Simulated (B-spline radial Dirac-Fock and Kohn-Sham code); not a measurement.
Cm⁷⁸⁺: scattering cross sections and density moments

System: Cm⁷⁸⁺, [Ne] 3s2 3p6.

Model: relativistic Hartree-Fock (Dirac-Fock) wave functions, averaged over the configuration. Program: a radial atomic solver.

* Sum of ⟨r⟩: 1.481 bohr
* Sum of ⟨r²⟩: 0.1871 bohr²
* Sum of ⟨1/r⟩: 591.08 per bohr
* Langevin diamagnetic susceptibility: -0.148 × 10⁻⁶ cm³/mol
* Lamb shielding (α²/3)Σ⟨1/r⟩: 10490 ppm

Coherent scattering is the Thomson cross section weighted by f₀², without anomalous dispersion; incoherent scattering is Klein-Nishina weighted by S. The Lamb formula is the non-relativistic shielding expression. Electron correlation is left out. A dash stands where the photon energy is too low for the impulse approximation behind that column.

```
hν (keV)  coherent (b)  incoherent (b)  incoherent per electron (b)
  8.0478         208.8               –                            –
      10         205.3               –                            –
 17.4793         186.8               –                            –
      20         179.3               –                            –
      50         96.84               –                            –
     100         44.33           4.744                        0.264
     500         3.456           4.632                        0.257
    1000        0.9622           3.614                        0.201
```

Incoherent scattering overtakes coherent scattering between 100 and 500 keV.

Values without a named source are computed, but for edge energies of neutral atoms, which are taken from tables.
